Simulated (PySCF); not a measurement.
C₉H₈.
Cartesian coordinates in Å at the GFN2-xTB level; atoms count from 1:
```xyz
17
C9H8 angstrom
C      3.630    0.333   -0.553
C      2.207    0.202   -0.334
C      1.024    0.089   -0.148
C     -0.362   -0.036    0.055
C     -1.565    0.222   -0.885
C     -2.415    0.591    0.300
C     -2.355   -0.839   -0.169
C     -1.170   -1.098    0.778
C     -1.230    0.329    1.245
H      4.063   -0.635   -0.809
H      4.114    0.709    0.349
H      3.818    1.030   -1.369
H     -1.603    0.555   -1.906
H     -3.245    1.268    0.374
H     -3.129   -1.490   -0.532
H     -0.837   -1.985    1.285
H     -0.953    0.767    2.186
```

Theory: TDDFT CAM-B3LYP/def2-SVPD, vertical, gas phase, core orbitals frozen in the response (PySCF 2.14.0, density-fitted response routines).

```
state  λ (nm)  E (eV)       f     main configurations (H = HOMO, L = LUMO)
   S1   222.2    5.58  0.0002                     H→L+2 (68%), H→L+6 (17%)
   S2   204.6    6.06   0.032      H→L+3 (32%), H→L+5 (32%), H-1→L+2 (14%)
   S3   201.9    6.14  0.0087                       H→L (82%), H→L+4 (10%)
   S4   190.7    6.50  0.0006  H-1→L+3 (34%), H-1→L+5 (28%), H-2→L+5 (13%)
   S5   186.4    6.65  0.0001                                  H→L+1 (79%)
   S6   183.5    6.76   0.041      H-1→L (40%), H-1→L+2 (22%), H→L+3 (10%)
   S7   182.2    6.81   0.012      H→L+5 (32%), H-1→L+1 (21%), H→L+3 (18%)
   S8   179.6    6.90   0.010        H-1→L (24%), H→L+3 (18%), H-2→L (15%)
```

Triplets, Tamm–Dancoff:

```json
{"state": "T1", "E (eV)": "4.98", "λ (nm)": "249.1", "main configurations (H = HOMO, L = LUMO)": "H→L+5 (37%), H→L+3 (32%)"}
{"state": "T2", "E (eV)": "5.23", "λ (nm)": "237.1", "main configurations (H = HOMO, L = LUMO)": "H→L+2 (58%), H→L+6 (18%)"}
{"state": "T3", "E (eV)": "5.50", "λ (nm)": "225.3", "main configurations (H = HOMO, L = LUMO)": "H-1→L+2 (24%), H-2→L+2 (22%), H-2→L+6 (13%)"}
```

The lowest singlet comes at 222 nm (538 kJ/mol) in the ultraviolet; it is dark (f under 0.0005); its leading configuration is HOMO→LUMO+2 (68%). The most intense listed level is S6 at 6.76 eV (184 nm, f = 0.041), 1.17 eV above S1. Löwdin shares by element: HOMO carbon 60% or more (atoms not listed hold the other 40%); LUMO carbon 58% or more, hydrogen 8% or more (atoms not listed hold the other 34%). The listed states span 1.32 eV, and the widest gap between neighbours is 0.48 eV (S1 to S2). Orbital energies (eV): HOMO-3 -9.17, HOMO-2 -8.65, HOMO-1 -8.08, HOMO -7.42, LUMO 1.40, LUMO+1 1.76, LUMO+2 1.80. Of the 8 states listed, 4 reach f = 0.01 and 2 stay under 0.0005. Singlets were solved by full linear response, triplets in the Tamm–Dancoff approximation.

Timing: the TDDFT CAM-B3LYP/def2-SVPD run behind this (17 atoms in its input) took 71 s (wall time) on one thread of Arm Neoverse V1, with a peak memory of 1.1 GiB. The host was shared, so the time is rough.
